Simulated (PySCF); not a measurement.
C5HClF3N.
Structure used (GFN2-xTB), in Å, numbered top down from 1:
```
atom  x, y, z in Å
N1     4.1692    1.0844   -0.1755
C2     3.1029    0.6683   -0.0962
C3     1.8361    0.1710    0.0034
C4     0.7209   -0.2865    0.0661
C5    -0.6088   -0.8107    0.2099
Cl6   -0.7725   -1.6517    1.8006
C7    -1.6492    0.3196    0.1579
F8    -1.5818    0.9686   -1.0136
F9    -1.4751    1.2247    1.1180
F10   -2.8920   -0.1508    0.2664
H11   -0.8442   -1.5341   -0.5780
```

Theory: TDDFT CAM-B3LYP/def2-SVPD, vertical, gas phase, core orbitals frozen in the response in PySCF 2.14.0, density-fitted response routines.

Transition dipole moments from the ground state, in atomic units and in the frame of the coordinates above (overall signs are arbitrary), for the states with f of 0.002 or more among the lowest 8:

```
state  E (eV)      μx      μy      μz
   S2   5.269   0.244   0.131  -0.170
   S4   6.361   0.163   0.112  -0.007
   S5   6.443  -0.367  -0.127   0.086
   S7   7.684   1.603   0.662  -0.330
   S8   7.780  -0.543  -0.287   0.193
```

Problem. Work out the oscillator strengths.

Solution. f = (2/3) ΔE |μ|² with ΔE in hartree (27.2114 eV).

| state | \|μ\|² (au) | \|μ\| (D) | f |
| --- | --- | --- | --- |
| S2 | 0.105 | 0.82 | 0.014 |
| S4 | 0.039 | 0.50 | 0.006 |
| S5 | 0.158 | 1.01 | 0.025 |
| S7 | 3.119 | 4.49 | 0.587 |
| S8 | 0.414 | 1.64 | 0.079 |

Problem. What angle do the transition dipoles of S5 and S7 make?

Solution. |cos θ| = |μa·μb| / (|μa| |μb|) = 1.00, so θ ≈ 4° (taken between 0 and 90°, since the signs are arbitrary).

Problem. What peak molar absorption coefficient would the strongest computed level give as a lone Gaussian band 0.5 eV wide at half height?

Solution. ε(max) = 2.175×10⁸ f / FWHM, with the width in cm⁻¹. S7: 2.175×10⁸ × 0.5870 / 4033 ≈ 32000 L mol⁻¹ cm⁻¹.

On an x86-64 server with one thread (shared host), this took 63 s of wall time.
